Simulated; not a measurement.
The numbers below are computed, except where a source is named.
Es7+, 92 electrons, occupied as [Rn] 5f6. Code: a radial shooting solver on a logarithmic mesh with Libxc functionals. Model: Dirac Kohn-Sham, LB94 model potential, spin-unpolarised, spherical densities, finite nucleus; open shells fill j = l - 1/2 first; Fermi nuclear charge, rms radius 5.85 fm (estimated from 0.836 A^(1/3) + 0.57 fm).

Radial electron density D(r) = 4 pi r^2 rho(r):

```
   r/bohr * D(r) (the largest magnitude, 195, reaches the edge; | marks zero)
 0.001907 |                   *
 0.002202 |                      *
 0.002563 |                          *
  0.00296 |                             *
 0.003446 |                                 *
  0.00398 |                                    *
 0.004634 |                                       *
 0.005351 |                                          *
  0.00623 |                                           *
 0.007195 |                                            *
 0.008309 |                                            *
 0.009673 |                                           *
  0.01117 |                                          *
    0.013 |                                        *
  0.01502 |                                       *
  0.01748 |                                       *
  0.02019 |                                        *
  0.02351 |                                            *
  0.02715 |                                                *
  0.03135 |                                                    *
   0.0365 |                                                      *
  0.04215 |                                                     *
  0.04907 |                                                  *
  0.05668 |                                              *
  0.06598 |                                            *
   0.0762 |                                              *
  0.08871 |                                                  *
   0.1024 |                                                     *
   0.1183 |                                                    *
   0.1377 |                                             *
   0.1591 |                                     *
   0.1852 |                                  *
   0.2139 |                                    *
    0.249 |                                       *
   0.2875 |                                      *
   0.3347 |                              *
   0.3866 |                     *
   0.4465 |                *
   0.5197 |             *
   0.6002 |             *
   0.6988 |           *
    0.807 |         *
   0.9395 |      *
    1.085 |    *
    1.263 |   *
    1.459 |  *
    1.685 | *
    1.961 |*
    2.265 *
    2.637 *
    3.045 *
    3.545 *
    4.094 *
```

D(r) has 4 maxima, at r = 0.00761, 0.0377, 0.107, 0.259 bohr, and minima at 0.0163, 0.0665, 0.187 bohr, inside which lie 2.12, 10.84, 30.33 electrons.

Time and hardware: the run behind this took 0.26 s on one thread (processor not recorded).
